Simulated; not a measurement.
The numbers below are computed, except where a source is named.
The calcium ion Ca+, configuration [Ar] 4s0.5 5s0.5 (fractional occupations, a model configuration).

Code: a radial shooting solver on a logarithmic mesh with Libxc functionals. Model: scalar-relativistic Kohn-Sham, LDA (Slater exchange, Perdew-Wang correlation), spin-polarised, spherical densities, finite nucleus; open shells are filled with parallel spins first; Fermi nuclear charge, rms radius 3.4776 fm.

Energy parts (hartree):
part                       energy
total                  -678.34342
kinetic                 682.53994
electron-nucleus      -1606.74026
Hartree                 279.95172
exchange-correlation    -34.09482

Orbitals (lengths in bohr, moments of r in powers of bohr; r(90%) holds 90 % of the orbital's charge):
| orbital | occ. | eigenvalue (hartree) | <1/r> | r(90%) | <r^4> | <r^2> |
|---|---|---|---|---|---|---|
| 1s up | 1 | -145.0544 | 19.70 | 0.138 | 0.0001639 | 0.007978 |
| 1s down | 1 | -145.0534 | 19.70 | 0.138 | 0.0001639 | 0.007978 |
| 2s up | 1 | -15.51591 | 4.034 | 0.569 | 0.04446 | 0.1583 |
| 2s down | 1 | -15.51497 | 4.034 | 0.569 | 0.04445 | 0.1583 |
| 2p up | 3 | -12.62989 | 3.945 | 0.542 | 0.03715 | 0.1335 |
| 2p down | 3 | -12.62900 | 3.945 | 0.542 | 0.03715 | 0.1335 |
| 3s up | 1 | -2.05005 | 1.213 | 1.74 | 3.892 | 1.544 |
| 3s down | 1 | -2.04763 | 1.214 | 1.73 | 3.863 | 1.540 |
| 3p up | 3 | -1.35574 | 1.083 | 1.96 | 6.326 | 1.893 |
| 3p down | 3 | -1.35245 | 1.085 | 1.95 | 6.209 | 1.881 |
| 4s up | 0.5 | -0.38393 | 0.3803 | 5.10 | 287.3 | 13.62 |
| 4s down | 0 | -0.35958 | 0.3804 | 5.14 | 295.8 | 13.75 |
| 5s up | 0.5 | -0.14779 | 0.1693 | 10.9 | 6217 | 67.23 |
| 5s down | 0 | -0.13457 | 0.1638 | 11.3 | 7178 | 71.94 |

The highest occupied level is 5s up at -4.022 eV. The configuration is held as typed, so some empty levels lie below it. Spin moment in Bohr magnetons: 1. Summed over all electrons, <r^2> = 55.97 bohr^2, which gives a Langevin (diamagnetic) susceptibility term of -44.3 x 10^-6 cm^3/mol. The electron density at the nucleus is 6148 e/bohr^3 (large components only). The spin density at the nucleus is 2.175 e/bohr^3 (1s 0.021, 2s -0.002, 3s -0.030, 4s 1.764, 5s 0.422). The density falls to 0.001 e/bohr^3 at r = 3.71 bohr.

Run time: the calculation behind this took 0.11 s of wall time on one thread (processor not recorded).
